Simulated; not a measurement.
The germanium ion Ge31+, configuration 1s1.

Method: scalar-relativistic Kohn-Sham, LDA (Slater exchange, VWN5 correlation), spin-polarised, spherical densities, finite nucleus; open shells are filled with parallel spins first; Fermi nuclear charge, rms radius 4.0742 fm; computed with a radial shooting solver on a logarithmic mesh with Libxc functionals.

Energy parts (eV):
part                      energy
total                 -14089.909
kinetic                14488.097
electron-nucleus      -28615.414
Hartree                  277.273
exchange-correlation    -239.864

Orbitals (lengths in bohr, moments of r in powers of bohr; r(90%) holds 90 % of the orbital's charge):
orbital  occ.  eigenvalue (eV)  r(90%)  <1/r>       <r^4>
1s up       1        -13892.12  0.0822  32.86  0.00002057
2s up       0        -3404.931   0.284  8.130    0.002693
2p up       0        -3356.459   0.251  8.013    0.001641

The highest occupied level is 1s up at -13892.1 eV. Spin moment in Bohr magnetons: 1. Summed over all electrons, <r^2> = 0.002849 bohr^2, which gives a Langevin (diamagnetic) susceptibility term of -0.00226 x 10^-6 cm^3/mol. For comparison, the ionisation energy in NIST's Atomic Spectra Database is 14119.4 eV (theoretical). In exact Kohn-Sham theory the highest level is minus the ionisation energy, but local and semilocal functionals leave it too shallow, through self-interaction and a potential that decays too fast; potentials with the right tail come closer. The spin density at the nucleus is 14790 e/bohr^3 (1s 14790).

Cost: the run behind this took 0.03 s of wall time on one thread (processor not recorded).
